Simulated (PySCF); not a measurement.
Dipole moment and polarisability of `C=COC(=C)Br`

C₄H₅BrO.
Cartesian coordinates in Å at the PBE0-D3(BJ)/def2-SVP level; atoms count from 1:
```
atom  x, y, z in Å
C1    -2.2195   -0.6806   -0.4169
C2    -0.9364   -0.3756   -0.5823
O3    -0.1352   -0.1019    0.4890
C4     1.1805    0.0998    0.3199
C5     1.8301    1.1204    0.8746
Br6    2.1025   -1.2416   -0.6732
H7    -2.6635   -0.7379    0.5789
H8    -2.8424   -0.8738   -1.2900
H9    -0.4489   -0.3122   -1.5598
H10    2.9126    1.2059    0.8021
H11    1.2585    1.8686    1.4270
```

Level: CAM-B3LYP/def2-SVPD (PySCF), static field, nuclei fixed, core orbitals frozen in the response. The polarisability tensor in these axes (au):

```
x   99.01  6.28  2.01
y    6.28 73.16 13.57
z    2.01 13.57 64.39
```

Task: What are the eigenvalues, a third of the trace, and Δα (Δα² = ½Σ(αi − αj)² over the three pairs)?

Result: Principal values 54.42, 80.89 and 101.25 au; mean 78.85 au = 11.69 Å³ = 13.00 × 10⁻⁴⁰ C²·m²/J; Δα = 40.68 au (52 % of the mean).

Task: What is the dipole moment, and where does it point?

Result: (-0.31, 0.77, -0.34) D, 0.90 D in size, pointing from the negative to the positive side. Measured along this direction, the outermost atoms are Br6 at the negative end and H8 and H11 at the positive end.

Task: Rayleigh depolarisation ratio (linearly polarised light, static tensor)?

Result: ρ = 3Δα²/(45ᾱ² + 4Δα²) = 4964.1/(279814 + 6618.8) = 0.0173.

Task: Find the Langevin capture rate constant for O2+ (31.990 u) meeting this molecule (147.952 u), k = 2.342 × 10⁻⁹ cm³/s × √(α in Å³ / reduced mass in u).

Result: The reduced mass is 26.30 u, so k = 1.56 × 10⁻⁹ cm³/s. The formula leaves out the permanent dipole, which adds to the capture rate.

Task: What molar refraction does this α imply?

Result: Lorentz–Lorenz: R = (4π/3)N_A α = 2.5225 cm³/(mol·Å³) × 11.69 Å³ = 29.5 cm³/mol, in the limit of long wavelengths.

Geometry: PBE0-D3(BJ)/def2-SVP, one conformer, isolated molecule. The calculation is non-relativistic, for bromine too.

The TDDFT CAM-B3LYP/def2-SVPD run behind this (11 atoms in its input) took 66 s (wall time) on one thread of AMD EPYC, with a peak memory of 0.84 GiB. The host was shared with other jobs, which can slow a run.
